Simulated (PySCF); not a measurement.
# Spinor energies of Pa⁶⁵⁺ (protactinium, charge +65)

Start: [Ar] 3d8; 3d3/2 filled at m_j = -3/2, -1/2, +1/2, +3/2; 3d5/2 filled at m_j = -1/2, +1/2, +3/2, +5/2. Calculated with PySCF 2.14 in an uncontracted even-tempered set (15 s from 22 bohr⁻², ratio 2.8; 13 p from 29 bohr⁻², ratio 2.8; 8 d from 29 bohr⁻², ratio 2.8; 3 f from 100 bohr⁻², ratio 3): generalised Hartree-Fock with the X2C-1e Hamiltonian and a Gaussian nucleus; one run each with spin-orbit coupling (SO) switched off, then screened by Boettger's factors.

| spinor shell | electrons | ε, spin-free (eV) | ε, screened SO (eV) | weight of nominal j (screened SO) | rms radius, screened SO (bohr) |
| --- | --- | --- | --- | --- | --- |
| 1s1/2 | 2 | -117753.2 | -117679.0 | 1.000 | 0.0155 |
| 2s1/2 | 2 | -25602.9 | -25578.2 | 1.000 | 0.0627 |
| 2p1/2 | 2 | -22130.6 | -24822.8 | 1.000 | 0.0525 |
| 2p3/2 | 4 | -22130.6 | -21159.6 | 1.000 | 0.0618 |
| 3s1/2 | 2 | -9425.6 | -9418.3 | 1.000 | 0.157 |
| 3p1/2 | 2 | -8425.4 | -9099.0 | 1.000 | 0.148 |
| 3p3/2 | 4 | -8425.4 | -8175.3 | 1.000 | 0.166 |
| 3d3/2 | 4 | -7606.6 | -7716.0 | 0.999 | 0.142 |
| 3d5/2 | 4 | -7606.6 | -7527.7 | 0.999 | 0.146 |

```
   quantity     spin-free   screened SO
E (hartree)  -23150.35651  -23230.26557
        M_J             4             4
       ⟨J²⟩        20.000        20.000
       ⟨L²⟩        12.000        13.460
       ⟨S²⟩         2.000         1.833
```

Each row is a mean over spinors that exchange with the open shell spreads, by up to 48.273 eV (3p3/2).

Breit and QED terms are absent; they matter most for the inner s and p1/2 levels.

Densities and radii are taken from the X2C orbitals without a picture-change correction, which distorts them close to the nucleus.

Without spin-orbit coupling the j labels of p, d and f shells carry no meaning; the spin-free column gives the mean over the occupied spinors of each nl shell.

Cost: of two timed runs behind this, the shorter needed 6.7 s of wall time and the longer 15 s, on one thread of Arm Neoverse N1. The hosts were shared, so the times are rough. Work shared with other runs, such as the integrals, isn't counted.
